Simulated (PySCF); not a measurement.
Isomers of C8H6FN, mass 135.048 u with the commonest isotopes. Computed with PySCF 2.14.0, PBE0-D3(BJ)/def2-SVP geometry optimisation, gas phase. One conformer each, none proved a minimum here; rigid rotors.

Question: Order these by dipole moment, largest first.
A. 7-fluoro-1H-indole (`Fc1cccc2cc[nH]c12`)
B. `[N:1]#[C:2][CH2:3][c:4]1[cH:5][cH:6][c:7]([F:8])[cH:9][cH:10]1` with C2–C3–C4–C5 90°
C. `[N:1]#[C:2][CH2:3][c:4]1[cH:5][cH:6][cH:7][c:8]([F:9])[cH:10]1` with C2–C3–C4–C5 86°
D. `Fc1ccc2ccccn12`

Answer: C (3.68 D), B (3.42 D), A (1.77 D), D (1.10 D).

Question: Order these by rotational constant C, smallest first.
A. `[N:1]#[C:2][CH2:3][c:4]1[cH:5][cH:6][cH:7][c:8]([F:9])[cH:10]1` with C2–C3–C4–C5 86°
B. 5-fluoroindole, `Fc1ccc2[nH]ccc2c1`
C. `Fc1ccc2n1cccc2`
D. `[N:1]#[C:2][CH2:3][c:4]1[cH:5][cH:6][cH:7][cH:8][c:9]1[F:10]` with C2–C3–C4–C5 2°
E. `[N:1]#[C:2][CH2:3][c:4]1[cH:5][cH:6][c:7]([F:8])[cH:9][cH:10]1` with C2–C3–C4–C5 90°

Answer: E (655.1 MHz), A (690.8 MHz), D (714.8 MHz), B (791.8 MHz), C (889.9 MHz).

Question: Order these by rotational constant A, largest first.
A. `[N:1]#[C:2][CH2:3][c:4]1[cH:5][cH:6][c:7]([F:8])[cH:9][cH:10]1` with C2–C3–C4–C5 90°
B. 5-fluoroindole (`Fc1ccc2[nH]ccc2c1`)
C. 7-fluoro-1H-indole (`FC1=C2NC=CC2=CC=C1`)
D. `[N:1]#[C:2][CH2:3][c:4]1[cH:5][cH:6][cH:7][cH:8][c:9]1[F:10]` with C2–C3–C4–C5 2°
E. `[N:1]#[C:2][CH2:3][c:4]1[cH:5][cH:6][cH:7][c:8]([F:9])[cH:10]1` with C2–C3–C4–C5 86°

Answer: A (3673 MHz), B (3530 MHz), E (2613 MHz), D (2332 MHz), C (2184 MHz).

```tsv
SMILES	point group	Ia (u·Å²)	Ib (u·Å²)	Ic (u·Å²)	κ	μa (D)	μb (D)	μc (D)
N#CCc1cccc(F)c1	C1	193.42	619.46	731.57	-0.87	1.83	1.70	2.70
Fc1ccc2ccccn12	Cs	189.94	377.96	567.90	-0.49	1.08	0.17	0.00
Fc1cccc2cc[nH]c12	Cs	231.40	336.40	567.80	-0.05	1.49	0.96	0.00
N#CCc1ccc(F)cc1	Cs	137.58	728.56	771.49	-0.97	1.40	0.03	3.12
N#CCc1ccccc1F	–	216.67	493.46	706.98	-0.62	3.25	0.63	0.06
Fc1ccc2[nH]ccc2c1	Cs	143.17	495.13	638.30	-0.83	3.31	1.76	0.00
```

Time and hardware: 6 timed runs behind this (PBE0-D3(BJ)/def2-SVP geometry optimisation; inputs of 16 atoms) took 67 s to 2.9 min of wall time each (median 94 s), on one thread of Intel Xeon Platinum 8559C (where recorded). Some hosts were shared, so the times are rough.
